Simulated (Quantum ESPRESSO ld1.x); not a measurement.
Am83+, configuration [Ne] 3s2.

All-electron calculation, scalar-relativistic Kohn-Sham, LDA (Slater exchange, VWN5 correlation), spin-polarised, spherical densities, point nucleus. Program: ld1.x of Quantum ESPRESSO 7.5.

Energy parts (eV):
part                      energy
total                  -557188.0
kinetic                 708166.7
electron-nucleus      -1295750.1
Hartree                  35539.7
exchange-correlation     -5144.3

Orbitals (lengths in bohr, moments of r in powers of bohr; <r^-3> diverges for s and p1/2; r(90%) holds 90 % of the orbital's charge):
orbital	occ.	eigenvalue (eV)	r(90%)	<1/r>	<r^2>	<r^-3>
1s	2	-134051	0.0241	130.6	0.0002380	-
2s	2	-31833.8	0.0842	31.15	0.003462	-
2p	6	-27600.5	0.0825	25.48	0.003122	56150
3s	2	-12989.0	0.191	12.38	0.01962	-

The highest occupied level is 3s at -12989.0 eV. Summed over all electrons, <r^2> = 0.06538 bohr^2, which gives a Langevin (diamagnetic) susceptibility term of -0.0518 x 10^-6 cm^3/mol.

Timing: the calculation behind this took 0.73 s (wall time) on one thread (processor not recorded).
